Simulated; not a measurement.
[Re(1,2-C2B9H11)(CO)3]- (C₅H₁₁B₉O₃Re⁻). Charge -1, multiplicity 1. Geometry PBE-D4/def2-SVP, basis def2-TZVP.

| run | HOMO (eV) | LUMO (eV) |
| --- | --- | --- |
| A | -5.21 | 5.06 |
| B | -2.40 | 1.35 |
| C | -2.57 | 1.51 |
| D | -3.34 | 2.22 |

In the def2 sets Re takes a core potential; there is no spin–orbit coupling. Single mean-field runs in def2-TZVP are fitted with def2-universal-jkfit. Another isomer (singlet) lies 0.71 eV lower at PBE0-D4/def2-TZVP; other spin states weren't run for this one.

Task: The runs used HF, PBE, PBE0, r2SCAN. Estimate which is which.

Result: A HF (100 % exact exchange); B PBE (0 % exact exchange); C r2SCAN (0 % exact exchange); D PBE0 (25 % exact exchange). Exact exchange lowers occupied and raises empty levels; among semilocal functionals meta-GGAs tend to open the gap a little, and such runs are hard to tell apart. The gap grows from 3.75 eV (PBE) to 10.27 eV (HF).

Cost: 4 timed runs behind this (inputs of 29 atoms) needed 2.7 to 5.5 s of wall time each, on one NVIDIA H100 GPU, with 2 threads of AMD EPYC 7R13. The hosts and some GPUs were shared with other jobs. The program was a development build.
